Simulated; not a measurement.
Q: Name a neutral molecule of C, Ga, N and H with size of the dipole moment (ωB97M-V/def2-TZVPP) between 4.15 and 4.45 D and HOMO energy (ωB97M-V/def2-TZVPP) between -8.95 and -8.65 eV (PBE0-D4/def2-TZVP geometry).

A: `C=CN[CH2][GaH2]` (4.33 D, -8.71 eV). Other molecules can fit too; these were computed, each in one conformer that needn't be the lowest.

Wall time of a run on this molecule: PBE0-D4/def2-TZVP relaxation, 21 s. It ran on one NVIDIA H100 GPU, with 2 threads of AMD EPYC 7R13. Shared host and GPU; development build.
